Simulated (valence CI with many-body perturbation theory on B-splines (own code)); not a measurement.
## Energy levels of U10+

Calculated by configuration interaction combined with many-body perturbation theory (CI+MBPT): four valence electrons over a frozen Dirac-Fock core [Xe] 4f14 5d10, a basis of 7 s, 7 p, 7 d, 7 f, 4 g, 2 h functions for each j, with the one-electron correlation potential Σ1, the two-electron term Σ2, the three-electron term Σ3, Breit, model QED; selected CI, second order for the rest, scaled by the run's own slope (own B-spline code, finite nucleus).

No measured spectrum was set against this ion. As an estimate, levels hold to about 250 cm⁻¹ or 0.2 % of their energy and the worst to 1 %, as in measured heavy ions of charge 2 to 7; those with d or f electrons hold less well. Among the levels kept, up to 380 cm⁻¹ of a level comes from second order outside the variational space, and about a tenth of that is noise between levels of different J, which matters for small intervals. Excitations out of the core, of the other parity, are not computed and may begin above about 70.7 eV (a cautious bound); beyond it only levels of the ground parity were kept, without lifetimes.

Levels 46 to 90 of 205, with energies above the lowest level, (6s^2 6p1/2^2) J=0. "Leading %" is the weight of the configuration and term that name the level; weights of strongly mixed levels are sums over their largest components and can fall short, so below about 35 % the name and the second component can differ from the true leading terms, or belong to a minority configuration. In the jj column 3d3/2^4 stands for four electrons in 3d with j = 3/2.

```
No.  Configuration  Term  J  E (eV)  Leading %      g                   Leading jj
 46      5f.6s.6p2   5F°  2  49.190         30  0.994  5f5/2 6s 6p1/2 6p3/2 (82 %)
 47      5f.6s.6p2   5G°  4  49.197         61  1.178  5f5/2 6s 6p1/2 6p3/2 (69 %)
 48      5f.6s.6p2   5F°  1  49.704         62  0.388  5f5/2 6s 6p1/2 6p3/2 (75 %)
 49         6s.6p3   1D°  2  49.914         51  1.090      6s 6p1/2 6p3/2^2 (66 %)
 50      5f.6s.6p2   5G°  5  50.112         62  1.275  5f7/2 6s 6p1/2 6p3/2 (86 %)
 51         6s.6p3   3S°  1  50.317         28  1.376      6s 6p1/2 6p3/2^2 (84 %)
 52      5f.6s.6p2   3G°  4  50.512         40  1.217  5f5/2 6s 6p1/2 6p3/2 (48 %)
 53      5f.6s.6p2   5D°  3  50.635         38  1.196  5f7/2 6s 6p1/2 6p3/2 (78 %)
 54      5f.6s.6p2   3G°  5  51.020         43  1.233  5f5/2 6s 6p1/2 6p3/2 (52 %)
 55      5f.6s.6p2   3F°  3  51.390         39  1.162  5f5/2 6s 6p1/2 6p3/2 (73 %)
 56      5f.6s.6p2   5D°  2  51.428         36  1.202  5f5/2 6s 6p1/2 6p3/2 (79 %)
 57      5f.6s.6p2   5D°  1  51.864         44  1.247  5f5/2 6s 6p1/2 6p3/2 (76 %)
 58      5f.6s.6p2   3G°  4  51.875         43  1.158  5f5/2 6s 6p1/2 6p3/2 (51 %)
 59      5f.6s.6p2   5D°  0  51.960         52         5f5/2 6s 6p1/2 6p3/2 (85 %)
 60      5f.6s.6p2   3D°  2  52.017         34  0.999  5f7/2 6s 6p1/2 6p3/2 (68 %)
 61      5f.6s.6p2   5G°  6  52.025         50  1.250  5f7/2 6s 6p1/2 6p3/2 (92 %)
 62      5f.6s.6p2   3G°  3  52.387         45  1.019  5f5/2 6s 6p1/2 6p3/2 (47 %)
 63      5f.6s.6p2   3F°  4  52.667         51  1.159  5f7/2 6s 6p1/2 6p3/2 (72 %)
 64      5f.6s.6p2   3G°  5  53.126         55  1.147  5f7/2 6s 6p1/2 6p3/2 (63 %)
 65      5f.6s.6p2   3H°  4  53.370         40  0.941  5f5/2 6s 6p1/2 6p3/2 (77 %)
 66      5f.6s.6p2   3F°  2  53.451         60  0.815  5f7/2 6s 6p1/2 6p3/2 (53 %)
 67      5f.6s.6p2   1F°  3  54.009         48  0.991  5f7/2 6s 6p1/2 6p3/2 (49 %)
 68      5f.6s.6p2   3D°  1  54.318         56  0.750  5f7/2 6s 6p1/2 6p3/2 (67 %)
 69      5f2.6s.6p   5I°  4  54.567         25  0.927  5f7/2 6s 6p1/2 6p3/2 (50 %)
 70      5f.6s.6p2   1D°  2  54.646         30  0.967  5f5/2 6s 6p1/2 6p3/2 (60 %)
 71      5f.6s.6p2   3G°  3  54.778         36  0.959  5f5/2 6s 6p1/2 6p3/2 (83 %)
 72      5f.6s.6p2   3D°  3  54.845         42  1.114  5f7/2 6s 6p1/2 6p3/2 (82 %)
 73      5f.6s.6p2   3F°  2  54.850         43  0.878  5f5/2 6s 6p1/2 6p3/2 (64 %)
 74      5f2.6s.6p   5I°  4  54.941         38  0.835      5f5/2^2 6s 6p1/2 (43 %)
 75      5f.6s.6p2   1H°  5  55.299         34  1.078  5f7/2 6s 6p1/2 6p3/2 (86 %)
 76      5f.6s.6p2   3D°  1  55.425         38  0.789  5f5/2 6s 6p1/2 6p3/2 (74 %)
 77      5f.6s.6p2   3G°  4  55.602         40  1.132  5f7/2 6s 6p1/2 6p3/2 (90 %)
 78      5f2.6s.6p   5I°  5  55.719         56  0.971  5f5/2 5f7/2 6s 6p1/2 (59 %)
 79      5f2.6s.6p   5G°  2  55.745         31  0.894  5f7/2 6s 6p1/2 6p3/2 (41 %)
 80      5f2.6s.6p   5G°  2  55.823         37  0.811      5f5/2^2 6s 6p1/2 (42 %)
 81      5f2.6s.6p   5G°  3  56.378         54  1.014  5f5/2 5f7/2 6s 6p1/2 (68 %)
 82      5f.6s.6p2   3F°  3  56.414         24  1.142  5f7/2 6s 6p1/2 6p3/2 (69 %)
 83      5f2.6s.6p   5G°  4  56.721         24  1.119  5f5/2 5f7/2 6s 6p1/2 (85 %)
 84      5f2.6s.6p   5I°  6  56.784         37  1.143  5f5/2 5f7/2 6s 6p1/2 (61 %)
 85      5f2.6s.6p   5H°  3  56.888         49  0.658      5f5/2^2 6s 6p1/2 (74 %)
 86      5f2.6s.6p   3G°  5  57.024         23  1.126  5f5/2 5f7/2 6s 6p1/2 (49 %)
 87      5f2.6s.6p   5H°  4  57.220         24  1.063      5f5/2^2 6s 6p1/2 (49 %)
 88      5f2.6s.6p   5F°  1  57.513         47  0.355      5f5/2^2 6s 6p1/2 (58 %)
 89      5f2.6s.6p   5F°  2  57.516         30  1.081      5f5/2^2 6s 6p1/2 (50 %)
 90      5f2.6s.6p   5G°  6  57.818         44  1.219      5f7/2^2 6s 6p1/2 (51 %)
```

Where two levels of one J and parity lie close, their mixing, g and order are uncertain.

Cost: the calculation behind this took 9.4 min of wall time on one thread of Intel Xeon at 2.3 GHz. The host was shared, so the time is rough.
